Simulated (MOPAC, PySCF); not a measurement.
Ligands exchanged one at a time, Si Br-C2H5. All species are isolated molecules in the gas phase. One relaxed conformer stands for each flexible species; it need not be the lowest. Strings in code marks are SMILES.

Quantity: redistribution energy (mixed species minus the weighted end members), in eV. Semi-empirical values (MOPAC) are differences of heats of formation.

Level 1: B3LYP/3-21G // B3LYP-D3(BJ)/def2-SVP (PySCF)
Level 2: PBE/6-31G* // B3LYP-D3(BJ)/def2-SVP (PySCF)
Level 3: PM3 // B3LYP-D3(BJ)/def2-SVP (MOPAC)
Level 4: PM7 // B3LYP-D3(BJ)/def2-SVP (MOPAC)

```
species                                                                                          level 1  level 2  level 3  level 4
-----------------------------------------------------------------------------------------------  -------  -------  -------  -------
1 of 4 Br replaced by C2H5: `[Si](CC)(Br)(Br)Br` (C–C–Si–Br torsion 60°)                             [?]   -0.338   -0.216   -0.080
3 of 4 Br replaced by C2H5: `CC[Si](Br)(CC)CC`                                                     -0.46      [?]   -0.231   -0.107
2 of 4 Br replaced by C2H5: `CC[Si](Br)(Br)CC` (C–C–Si–Br torsion 64°, Br–Si–C–C torsion -178°)    -0.58      [?]   -0.303   -0.122
```

### Question
Some entries are withheld; supply them.

### Answer

- 1 of 4 Br replaced by C2H5: `[Si](CC)(Br)(Br)Br` (C–C–Si–Br torsion 60°), level 1: -0.44
- 3 of 4 Br replaced by C2H5: `CC[Si](Br)(CC)CC`, level 2: -0.339
- 2 of 4 Br replaced by C2H5: `CC[Si](Br)(Br)CC` (C–C–Si–Br torsion 64°, Br–Si–C–C torsion -178°), level 2: -0.45
